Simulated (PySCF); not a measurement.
Saddle point of CH3BClF, closed shell (CH₃BClF ([CH3][B]([F])[Cl]) → CH₂BCl ([CH2][B][Cl]) + HF; bonds formed: F2–H4; bonds broken: B1–F2, C3–H4), PBE0-D4/def2-TZVP structure:

B1  (0.357, 0.252, 0.538)
F2  (0.438, -1.470, 0.610)
C3  (-0.568, 0.401, -0.528)
H4  (0.207, -1.144, -0.339)
Cl5  (1.573, 0.928, 1.533)
H6  (-0.603, 1.307, -1.122)
H7  (-1.404, -0.274, -0.692)
(Å)

Energies are electronic, without zero-point energy. Barriers and step energies count from the start structure reached by relaxing down the imaginary mode; all methods use the PBE0-D4 structures, on which another method's saddle can fall below an end. PySCF 2.14 with density fitting (its default auxiliary sets; JK sets also for MP2 and CCSD(T)); basis: def2-TZVPP, with def2-QZVPP for the basis limit; cores frozen in the correlated methods. B3LYP uses VWN-RPA correlation. Extrapolation: Hartree–Fock as exp(−7.88 √X), correlation as X^−2.97.

```json
{"method": "SPW92", "barrier (kcal/mol)": "?", "step energy (kcal/mol)": "81.54"}
{"method": "PBE-D4", "barrier (kcal/mol)": "84.76", "step energy (kcal/mol)": "77.49"}
{"method": "r2SCAN-D4", "barrier (kcal/mol)": "89.89", "step energy (kcal/mol)": "81.91"}
{"method": "PBE0-D4", "barrier (kcal/mol)": "90.72", "step energy (kcal/mol)": "81.63"}
{"method": "B3LYP-D4", "barrier (kcal/mol)": "?", "step energy (kcal/mol)": "79.37"}
{"method": "BHLYP-D4", "barrier (kcal/mol)": "?", "step energy (kcal/mol)": "84.38"}
{"method": "wB97M-V", "barrier (kcal/mol)": "91.11", "step energy (kcal/mol)": "81.93"}
{"method": "HF", "barrier (kcal/mol)": "108.22", "step energy (kcal/mol)": "87.78"}
{"method": "MP2", "barrier (kcal/mol)": "91.92", "step energy (kcal/mol)": "81.58"}
{"method": "CCSD", "barrier (kcal/mol)": "95.71", "step energy (kcal/mol)": "82.64"}
{"method": "CCSD(T)", "barrier (kcal/mol)": "92.79", "step energy (kcal/mol)": "81.35"}
```

Problem. Fill in the withheld barriers. (An estimate is asked for; the value comes from the calculation.)

Solution. By the calculation: B3LYP-D4 91.31; SPW92 81.93; BHLYP-D4 98.07 kcal/mol. Each is the energy of the saddle less that of the start structure, by the same method.

For comparison, the barrier by CCSD(T) at an estimated basis limit (MP2 extrapolated from triple and quadruple zeta, plus CCSD(T) − MP2 in triple zeta) is 92.32 kcal/mol.

No T1 diagnostic of these runs exceeds 0.013. The start structure is not quite a true minimum (one mode of 45i cm⁻¹).

Labels in which every atom is bracketed show which atoms are joined, not bond orders.

For scale, one of the runs: CCSD(T)/def2-TZVPP, 177 basis functions, launched by `OMP_NUM_THREADS=4 python run.py`. Hardware: 4 CPU threads of an Arm Neoverse V2, shared host. Wall time 3.6 min; peak host memory 1.8 GiB.
